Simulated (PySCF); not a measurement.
Isomers of C9H8ClN, mass 165.035 u with the commonest isotopes. The calculation used PySCF, PBE0-D3(BJ)/def2-SVP geometry optimisation, gas phase. One conformer each, none proved a minimum here; rigid rotors.

Task: Order these by rotational constant C, smallest first.
A. `Cc1ccc2cc(Cl)ccn12`
B. `[CH2:1]=[CH:2]/[N:3]=[CH:4]\[c:5]1[cH:6][cH:7][cH:8][cH:9][c:10]1[Cl:11]` with C1–C2–N3–C4 -64°, N3–C4–C5–C6 -35°
C. `[CH2:1]=[C:2]1[CH:3]=[C:4]([Cl:5])/[C:6]1=[CH:7]\[CH2:8][CH2:9][C:10]#[N:11]` with C6–C7–C8–C9 -102°, C7–C8–C9–C10 64°

Result: A (477.2 MHz), B (549.3 MHz), C (582.6 MHz).

Task: Order these by rotational constant A, smallest first.
A. `Cc1ccc2cc(Cl)ccn12`
B. `[CH2:1]=[CH:2]/[N:3]=[CH:4]\[c:5]1[cH:6][cH:7][cH:8][cH:9][c:10]1[Cl:11]` with C1–C2–N3–C4 -64°, N3–C4–C5–C6 -35°
C. `[CH2:1]=[C:2]1[CH:3]=[C:4]([Cl:5])/[C:6]1=[CH:7]\[CH2:8][CH2:9][C:10]#[N:11]` with C6–C7–C8–C9 -102°, C7–C8–C9–C10 64°

Result: C (1169 MHz), B (1295 MHz), A (2608 MHz).

Task: Order these by out-of-plane moment Σ m c² = (Ia + Ib − Ic)/2, smallest first.
A. `Cc1ccc2cc(Cl)ccn12`
B. `[CH2:1]=[C:2]1[CH:3]=[C:4]([Cl:5])/[C:6]1=[CH:7]\[CH2:8][CH2:9][C:10]#[N:11]` with C6–C7–C8–C9 -102°, C7–C8–C9–C10 64°
C. `[CH2:1]=[CH:2]/[N:3]=[CH:4]\[c:5]1[cH:6][cH:7][cH:8][cH:9][c:10]1[Cl:11]` with C1–C2–N3–C4 -64°, N3–C4–C5–C6 -35°

Result: A (1.59 u·Å²), C (53.63 u·Å²), B (115.22 u·Å²).

| SMILES | point group | Ia (u·Å²) | Ib (u·Å²) | Ic (u·Å²) | κ | μa (D) | μb (D) | μc (D) |
| --- | --- | --- | --- | --- | --- | --- | --- | --- |
| C=C1C=C(Cl)/C1=C\CCC#N | C1 | 432.41 | 665.56 | 867.53 | -0.40 | 0.22 | 1.93 | 2.93 |
| C=C/N=C\c1ccccc1Cl | C1 | 390.25 | 637.01 | 920.00 | -0.35 | 1.26 | 2.55 | 0.03 |
| Cc1ccc2cc(Cl)ccn12 | Cs | 193.77 | 868.42 | 1059.00 | -0.90 | 1.81 | 1.43 | 0.00 |

Run times: 3 timed runs behind this (PBE0-D3(BJ)/def2-SVP geometry optimisation; inputs of 19 atoms) took 3.8 to 7.3 min of wall time each, on one thread (processor not recorded).
